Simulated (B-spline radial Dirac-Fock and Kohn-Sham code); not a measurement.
The computed values come from an atomic code on a B-spline grid: Dirac-Fock (average of configuration) total-energy differences with a finite nucleus, the Breit interaction including its frequency dependence, and self-energy and vacuum-polarisation corrections. Free neutral atoms.

Q: Order these X-ray lines by photon energy, lowest first.
A. Mn Kβ3
B. As Kβ1
C. Tl Lα1
D. Po Lα2
E. Ho Lℓ
F. Dy Lβ2

A: E (5935.9 eV), A (6486.4 eV), F (7628.7 eV), C (10266.8 eV), D (11014.6 eV), B (11722.9 eV).
